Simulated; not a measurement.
**Nudged elastic band run: C2H2SSi**

The input (input.yaml):

```yaml
crystal:
  periodic: [false, false, false]
  atoms:
    - { symbol: C, position_ang: [-0.524078, 1.025294, -0.19897] }
    - { symbol: Si, position_ang: [-0.799168, -0.291268, 0.967062] }
    - { symbol: C, position_ang: [0.590815, -1.310742, 0.335318] }
    - { symbol: S, position_ang: [1.658676, -2.39065, 0.045688] }
    - { symbol: H, position_ang: [0.243359, 1.067529, -0.961194] }
    - { symbol: H, position_ang: [-1.169605, 1.899846, -0.187904] }
magnetization:
  spin_polarized: true
basis:
  gaussian: { orbitals: def2-mTZVP }
hamiltonian:
  xc: b3lyp
  dispersion: d4
neb:
  order_check: false
  images: 5
  f_tol: 0.05
  max_iterations: 60
  final_atoms:
    - { symbol: C, position_ang: [-1.08829496, 1.13661584, 0.25438461] }
    - { symbol: Si, position_ang: [0.24814193, 0.48067006, -0.55322368] }
    - { symbol: C, position_ang: [0.77047784, -1.12685765, 0.0368611] }
    - { symbol: S, position_ang: [0.83328749, -2.44797335, 0.86305972] }
    - { symbol: H, position_ang: [1.00070162, 1.07702138, -1.65790326] }
    - { symbol: H, position_ang: [-1.76431492, 0.88053271, 1.05682149] }
  initial_path:
    images:
      - { positions_ang: [[-0.524078, 1.025294, -0.19897], [-0.799168, -0.291268, 0.967062], [0.590815, -1.310742, 0.335318], [1.658676, -2.39065, 0.045688], [0.243359, 1.067529, -0.961194], [-1.169605, 1.899846, -0.187904]] }
      - { positions_ang: [[-0.73903422, 1.08763178, -0.03253206], [-0.54542314, -0.2328207, 0.67911072], [0.58158107, -1.44815194, 0.43513961], [1.68685263, -2.50179854, 0.10057978], [0.17531639, 1.13247111, -0.94841037], [-1.15929373, 1.96267729, -0.23388767]] }
      - { positions_ang: [[-0.95399044, 1.14996956, 0.13390587], [-0.29167827, -0.17437341, 0.39115945], [0.57234714, -1.58556188, 0.53496121], [1.71502925, -2.61294707, 0.15547155], [0.10727378, 1.19741322, -0.93562673], [-1.14898246, 2.02550858, -0.27987135]] }
      - { positions_ang: [[-1.16894666, 1.21230734, 0.30034381], [-0.03793341, -0.11592611, 0.10320817], [0.56311322, -1.72297181, 0.63478282], [1.74320588, -2.72409561, 0.21036333], [0.03923116, 1.26235533, -0.9228431], [-1.13867119, 2.08833987, -0.32585502]] }
      - { positions_ang: [[-1.14206276, 1.18707684, 0.28502408], [0.05742503, 0.08293928, -0.11560245], [0.63223476, -1.52426709, 0.43547558], [1.43989975, -2.63205485, 0.42792879], [0.35972132, 1.20057735, -1.16786315], [-1.3472191, 1.68573748, 0.13503715]] }
      - { positions_ang: [[-1.11517886, 1.16184634, 0.26970435], [0.15278348, 0.28180467, -0.33441306], [0.7013563, -1.32556237, 0.23616834], [1.13659362, -2.5400141, 0.64549426], [0.68021147, 1.13879936, -1.4128832], [-1.55576701, 1.2831351, 0.59592932]] }
      - { positions_ang: [[-1.08829496, 1.13661584, 0.25438461], [0.24814193, 0.48067006, -0.55322368], [0.77047784, -1.12685765, 0.0368611], [0.83328749, -2.44797335, 0.86305972], [1.00070162, 1.07702138, -1.65790326], [-1.76431492, 0.88053271, 1.05682149]] }
```

Run as:

```bash
$ dft run input.yaml --threads 2 --pin off --max-ram 3072MiB --backend cpu --events-out ev --progress --plain --runs-dir out
```

Output, in part (warnings, iteration lines, the closing report on the highest movable image, with atoms numbered from 0):

```
NEB end point (image 0): max|allowed force component| = 1.403e-2 eV/Å (the criterion of neb.relax_end_points is 1.000e-2)
NEB end point (image 6): max|allowed force component| = 1.651e-2 eV/Å (the criterion of neb.relax_end_points is 1.000e-2)
NEB iter   1: max|band force component| = 1.028e2 eV/Å  barrier→ = 21.2618 eV  barrier← = 19.2698 eV  Δτ_max = 0.1994 Å  (1702 SCF iters)
NEB iter   2: max|band force component| = 2.421e1 eV/Å  barrier→ = 7.6131 eV  barrier← = 5.6210 eV  Δτ_max = 0.2000 Å  (418 SCF iters)
NEB iter   3: max|band force component| = 1.451e1 eV/Å  barrier→ = 4.6498 eV  barrier← = 2.6578 eV  Δτ_max = 0.1992 Å  (312 SCF iters)
NEB iter   4: max|band force component| = 6.112e0 eV/Å  barrier→ = 2.9060 eV  barrier← = 0.9139 eV  Δτ_max = 0.2000 Å  (264 SCF iters)
NEB iter   5: max|band force component| = 3.293e0 eV/Å  barrier→ = 3.1043 eV  barrier← = 1.1122 eV  Δτ_max = 0.1929 Å  (261 SCF iters)
NEB iter   6: max|band force component| = 1.455e0 eV/Å  barrier→ = 2.9295 eV  barrier← = 0.9375 eV  Δτ_max = 0.1559 Å  (254 SCF iters)
NEB iter   7: max|band force component| = 2.051e0 eV/Å  barrier→ = 2.8354 eV  barrier← = 0.8433 eV  Δτ_max = 0.0832 Å  (235 SCF iters)
NEB iter   8: max|band force component| = 8.283e-1 eV/Å  barrier→ = 2.8792 eV  barrier← = 0.8872 eV  CI = image 3  Δτ_max = 0.1637 Å  (250 SCF iters)
NEB iter   9: max|band force component| = 1.060e0 eV/Å  barrier→ = 2.8036 eV  barrier← = 0.8115 eV  CI = image 3  Δτ_max = 0.1624 Å  (382 SCF iters)
NEB iter  10: max|band force component| = 1.142e0 eV/Å  barrier→ = 2.8067 eV  barrier← = 0.8146 eV  CI = image 3  Δτ_max = 0.1613 Å  (309 SCF iters)
NEB iter  11: max|band force component| = 1.390e0 eV/Å  barrier→ = 2.9556 eV  barrier← = 0.9636 eV  CI = image 3  Δτ_max = 0.1612 Å  (324 SCF iters)
NEB iter  12: max|band force component| = 1.551e0 eV/Å  barrier→ = 3.3140 eV  barrier← = 1.3219 eV  CI = image 3  Δτ_max = 0.2000 Å  (277 SCF iters)
NEB iter  13: max|band force component| = 1.539e0 eV/Å  barrier→ = 3.6103 eV  barrier← = 1.6182 eV  CI = image 3  Δτ_max = 0.2000 Å  (342 SCF iters)
NEB iter  14: max|band force component| = 1.794e0 eV/Å  barrier→ = 3.6873 eV  barrier← = 1.6952 eV  CI = image 3  Δτ_max = 0.1627 Å  (294 SCF iters)
NEB iter  15: max|band force component| = 6.339e-1 eV/Å  barrier→ = 3.5602 eV  barrier← = 1.5681 eV  CI = image 3  Δτ_max = 0.1241 Å  (329 SCF iters)
NEB iter  16: max|band force component| = 6.293e-1 eV/Å  barrier→ = 3.4780 eV  barrier← = 1.4860 eV  CI = image 3  Δτ_max = 0.1949 Å  (277 SCF iters)
NEB iter  17: max|band force component| = 5.827e-1 eV/Å  barrier→ = 3.4103 eV  barrier← = 1.4182 eV  CI = image 3  Δτ_max = 0.2000 Å  (357 SCF iters)
NEB iter  18: max|band force component| = 3.399e-1 eV/Å  barrier→ = 3.3751 eV  barrier← = 1.3830 eV  CI = image 3  Δτ_max = 0.1900 Å  (420 SCF iters)
NEB iter  19: max|band force component| = 4.958e-1 eV/Å  barrier→ = 3.3628 eV  barrier← = 1.3708 eV  CI = image 3  Δτ_max = 0.1938 Å  (427 SCF iters)
NEB iter  20: max|band force component| = 7.595e-1 eV/Å  barrier→ = 3.3452 eV  barrier← = 1.3531 eV  CI = image 3  Δτ_max = 0.1012 Å  (303 SCF iters)
NEB iter  21: max|band force component| = 3.273e-1 eV/Å  barrier→ = 3.3237 eV  barrier← = 1.3317 eV  CI = image 3  Δτ_max = 0.1982 Å  (268 SCF iters)
NEB iter  22: max|band force component| = 3.538e-1 eV/Å  barrier→ = 3.3007 eV  barrier← = 1.3086 eV  CI = image 3  Δτ_max = 0.0989 Å  (262 SCF iters)
NEB iter  23: max|band force component| = 4.736e-1 eV/Å  barrier→ = 3.2790 eV  barrier← = 1.2869 eV  CI = image 3  Δτ_max = 0.0496 Å  (321 SCF iters)
NEB iter  24: max|band force component| = 4.797e-1 eV/Å  barrier→ = 3.2694 eV  barrier← = 1.2774 eV  CI = image 3  Δτ_max = 0.0980 Å  (313 SCF iters)
NEB iter  25: max|band force component| = 5.516e-1 eV/Å  barrier→ = 3.2504 eV  barrier← = 1.2584 eV  CI = image 3  Δτ_max = 0.0996 Å  (287 SCF iters)
NEB iter  26: max|band force component| = 6.333e-1 eV/Å  barrier→ = 3.2180 eV  barrier← = 1.2260 eV  CI = image 3  Δτ_max = 0.1964 Å  (436 SCF iters)
NEB iter  27: max|band force component| = 5.211e-1 eV/Å  barrier→ = 3.1950 eV  barrier← = 1.2029 eV  CI = image 3  Δτ_max = 0.1954 Å  (325 SCF iters)
NEB iter  28: max|band force component| = 3.825e-1 eV/Å  barrier→ = 3.2157 eV  barrier← = 1.2236 eV  CI = image 3  Δτ_max = 0.0953 Å  (323 SCF iters)
NEB iter  29: max|band force component| = 2.637e-1 eV/Å  barrier→ = 3.1608 eV  barrier← = 1.1687 eV  CI = image 3  Δτ_max = 0.0326 Å  (316 SCF iters)
NEB iter  30: max|band force component| = 1.619e-1 eV/Å  barrier→ = 3.1539 eV  barrier← = 1.1619 eV  CI = image 3  Δτ_max = 0.0552 Å  (263 SCF iters)
NEB iter  31: max|band force component| = 8.774e-2 eV/Å  barrier→ = 3.1502 eV  barrier← = 1.1582 eV  CI = image 3  Δτ_max = 0.0121 Å  (268 SCF iters)
NEB iter  32: max|band force component| = 3.657e-2 eV/Å  barrier→ = 3.1498 eV  barrier← = 1.1577 eV  CI = image 3  Δτ_max = 0.0000 Å  (1188 SCF iters)
Total energy: -20815.12779082 eV, -764.9418373123 hartree
Atom 0 at    -1.209802     0.980792     0.198499 Å, force    -0.005049     0.004821    -0.010301 eV/Å
Atom 1 at     0.485980     0.403457     0.211027 Å, force    -0.014640     0.002453    -0.035617 eV/Å
Atom 2 at     0.633380    -1.456690     0.192362 Å, force     0.020063    -0.029453     0.025126 eV/Å
Atom 3 at     1.404726    -2.767265     0.522253 Å, force    -0.021588     0.039042    -0.013738 eV/Å
Atom 4 at    -0.013514     0.769273    -1.216236 Å, force     0.019857    -0.012219     0.013680 eV/Å
Atom 5 at    -1.300770     2.070442     0.092095 Å, force     0.001358    -0.004644     0.020850 eV/Å
Dipole moment:     0.393206    -0.028534     0.079073 e Å
```

The forces met the threshold. Neighbouring images differ by up to 1.7 eV, so the band resolves the path poorly. A vibrational analysis at the climbing image gives one clearly imaginary mode, 918i cm⁻¹: a first-order saddle point.

Final band (atoms are numbered from 1 in the order of the input):

```json
{"image": "0", "path coordinate (Å)": "0.00", "energy (eV)": "0.00", "C1–H5 (Å)": "1.08", "Si2–H5 (Å)": "2.58"}
{"image": "1", "path coordinate (Å)": "0.67", "energy (eV)": "0.13", "C1–H5 (Å)": "1.08", "Si2–H5 (Å)": "2.51"}
{"image": "2", "path coordinate (Å)": "1.34", "energy (eV)": "1.45", "C1–H5 (Å)": "1.17", "Si2–H5 (Å)": "1.99"}
{"image": "3", "path coordinate (Å)": "2.02", "energy (eV)": "3.15", "C1–H5 (Å)": "1.86", "Si2–H5 (Å)": "1.56"}
{"image": "4", "path coordinate (Å)": "2.97", "energy (eV)": "2.43", "C1–H5 (Å)": "2.60", "Si2–H5 (Å)": "1.47"}
{"image": "5", "path coordinate (Å)": "3.92", "energy (eV)": "2.17", "C1–H5 (Å)": "2.78", "Si2–H5 (Å)": "1.47"}
{"image": "6", "path coordinate (Å)": "4.88", "energy (eV)": "1.99", "C1–H5 (Å)": "2.83", "Si2–H5 (Å)": "1.46"}
```

Time of the run: 7.7 min on 2 threads of Intel(R) Xeon(R) Platinum 8488C (Sapphire Rapids) (shared host), peak memory 0.28 GiB.
